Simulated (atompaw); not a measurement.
## LDA (PW92) PAW (atompaw) dataset for Bk (Z = 97), scalar-relativistic all-electron reference.

Bk, PAW, made with atompaw 4.2.0.5 (LDA (PW92), scalar-relativistic). Core [Xe] 4f14 5d10 6s2, reference 5f8 6p6 6d1 7s2 7p0. Waves: 7s (bound): rc 3.00 bohr; 7s channel at 0.2 Ry: rc 3.00 bohr; 6p (bound): rc 2.90 bohr; 7p (bound, empty): rc 3.00 bohr; 6d (bound): rc 3.00 bohr; 6d channel at 3.8 Ry: rc 3.00 bohr; 5f (bound): rc 1.75 bohr; 5f channel at -0.1 Ry: rc 1.75 bohr. Local part: ultrasoft scheme with l = 4 at 0 Ry, radius 2.15 bohr. Core correction: smooth core density matched at 2.25 bohr. Augmentation charge: sinc compensation charge, radius 2.90 bohr; PAW radius 3.00 bohr; waves and projectors: custom rrkj gramschmidtortho.

All-electron outer shells of the reference configuration (LDA (PW92), scalar-relativistic, ld1.x):

| shell | level (eV) | outermost node (bohr) | outermost maximum (bohr) |
| --- | --- | --- | --- |
| 5d | -126.35 | 0.39 | 0.71 |
| 6s | -58.31 | 0.70 | 1.21 |
| 6p | -26.70 | 0.80 | 1.46 |
| 5f | -7.69 | 0.39 | 0.89 |
| 7s | -4.79 | 1.57 | 3.16 |
| 6d | -2.08 | 0.96 | 2.23 |
| 7p | -1.17 | 2.03 | 4.71 |

(1) Does the generator finish with these settings?

## Answers

(1) No. atompaw 4.2.0.5 stopped with "atompaw: The overlap operator has at least one negative eigenvalue!": the overlap operator built from these waves and projectors is not positive definite.

Run time: the atompaw run behind this lasted 33 s of wall time on one thread (processor not recorded).
